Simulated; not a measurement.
Ideal-gas functions of BClH$_{5}$NSi, SMILES `BN[SiH2]Cl` at 500 K and 1 bar, from a frequency run at PBE0-D4/def2-TZVP.

Molar mass 93.4 g/mol, point group C1 (symmetry number 1), electronic degeneracy 1, moments of inertia 44.975, 221.804, 242.941 u Å². Harmonic wavenumbers (cm⁻¹, unscaled): 58, 190, 277, 357, 545, 608, 730, 757, 813, 888, 940, 976, 1020, 1169, 1276, 1399, 2253, 2286, 2576, 2662, 3591.

Use S(trans) = R[1.5 ln M + 2.5 ln T − 1.1517]; rotational temperatures θ = 24.2544 K / I; S(rot) = R[ln(√π/σ · √(T³/θAθBθC)) + 1.5]; for each mode x = 1.438777 ν̃/T, S = R[x/(eˣ − 1) − ln(1 − e⁻ˣ)] and H = RT x/(eˣ − 1); 1 cm⁻¹ = 0.0119627 kJ/mol; R = 8.31446 J/(mol·K).

Problem. By hand: the entropy, in J/(mol·K).

Solution. Translation 176.2. Rotation: θ = 0.5393, 0.1094, 0.0998 K, giving 116.1. Vibration, mode by mode: 23.21, 13.44, 10.42, 8.45, 5.38, 4.65, 3.52, 3.31, 2.92, 2.46, 2.19, 2.02, 1.82, 1.30, 1.01, 0.76, 0.10, 0.09, 0.04, 0.03, 0.00, in all 87.1. Electronic 0.0. Sum 379.4 J/(mol·K).

Problem. By hand: H − E and G − E in kJ/mol, counted from the electronic energy.

Solution. Zero-point energy ½ × 25371 × 0.0119627 = 151.8; thermal vibration 23.2; translation, rotation and pV give 4 RT = 16.6. H − E = 191.6 kJ/mol, and G − E = 191.6 − 500 × 379.4/1000 = 1.9 kJ/mol.

Vibration gives 23 % of the entropy, 23.2 J/(mol·K) of it from the mode under 150 cm⁻¹: soft modes count most, and the harmonic formula is weakest for them. The sum counts one conformer and one mirror image; others add a mixing term.

Wall times of runs on this molecule (9 atoms): PBE0-D4/def2-TZVP relaxation, 15 s; PBE0-D4/def2-TZVP vibrational analysis, 60 s. They ran on 2 threads (processor not recorded). The program was a development build.
